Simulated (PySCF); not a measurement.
C2H3O2, doublet, at a GFN2-xTB geometry.

Here is a job for PySCF.
```python
from pyscf import gto, scf, cc

mol = gto.Mole()
mol.atom = '''
    C    -1.387308   -0.350689   -0.274487
    O    -0.183461   -0.826116    0.051808
    C     0.857811    0.008860    0.193223
    O     0.823262    1.201804    0.050604
    H    -1.524642    0.704611   -0.424825
    H    -2.163407   -1.081616   -0.367619
    H     1.746626   -0.577525    0.460726
'''
mol.basis = '3-21g'
mol.charge = 0
mol.spin = 1
mol.verbose = 3
mol.cart = True
mol.build()

mf = scf.UHF(mol)
mf.kernel()

mycc = cc.CCSD(mf)
mycc.kernel()
et = mycc.ccsd_t()
print('E(CCSD(T)) = %.10f' % (mycc.e_tot + et))
```

What is the computed SCF-reference <S^2> (CCSD(T)/3-21G (PySCF))?

0.766

Estimate the coupled-cluster correlation energy (without the perturbative part) that CCSD(T)/3-21G returns for this input.

-0.4231 Eh

Predict the nuclear repulsion energy from CCSD(T)/3-21G.

115.3044 Eh

Give the total energy at the level CCSD(T)/3-21G.

-226.316563 Ha

Predict the number of basis functions from CCSD(T)/3-21G.

42

Give the SCF-reference dipole moment at the level CCSD(T)/3-21G.

1.61 D

These values belong to the state on which the SCF converged, which isn't shown to be the lowest.
